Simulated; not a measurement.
Results of a calculation; reference values are marked as such.
Exchange energies: the exact (Fock) value of the Kohn-Sham orbitals and density-functional approximations, in hartree. Species: Fe14+ [Ne] 3s2; Xe [Xe]; Mn [Ar] 3d5 4s2; At2+ [Hg] 6p3; Dy65+ 1s1. Code: a radial shooting solver on a logarithmic mesh with Libxc functionals. Model: non-relativistic Kohn-Sham, exchange-only LDA, spin-polarised, spherical densities, point nucleus. Every spin shell is full or empty, so the densities are truly spherical. Functionals are evaluated on that one density, not self-consistently.

functional,Fe14+,Xe,Mn,At2+,Dy65+
exact,-42.1085,-178.876,-50.7652,-379.600,-20.6075
LDA,-38.807,-170.45,-47.522,-365.45,-17.676
PBE,-41.872,-178.10,-50.650,-378.21,-20.176
PBEsol,-40.655,-174.91,-49.378,-372.84,-19.302
revPBE,-42.047,-178.33,-50.787,-378.52,-20.478
RPBE,-42.105,-178.42,-50.840,-378.64,-20.522
PW91,-42.047,-178.85,-50.871,-379.66,-20.237
AM05,-39.224,-170.99,-47.855,-366.16,-18.337
B86b,-42.133,-178.84,-50.928,-379.48,-20.371
EV93,-42.586,-178.20,-51.126,-377.49,-21.369
APBE,-42.342,-179.38,-51.150,-380.38,-20.492
MS2,-42.103,-177.77,-50.763,-376.97,-20.608
Tao-Mo,-41.987,-177.39,-50.652,-376.34,-20.608
TASK,-40.781,-174.93,-49.387,-372.82,-20.608
MVS,-41.925,-178.97,-50.783,-379.78,-20.608

Run times: 5 timed runs behind this took 0.04 to 0.28 s of wall time each (median 0.15 s), on one thread of Arm Neoverse V2. The hosts were shared, so the times are rough.
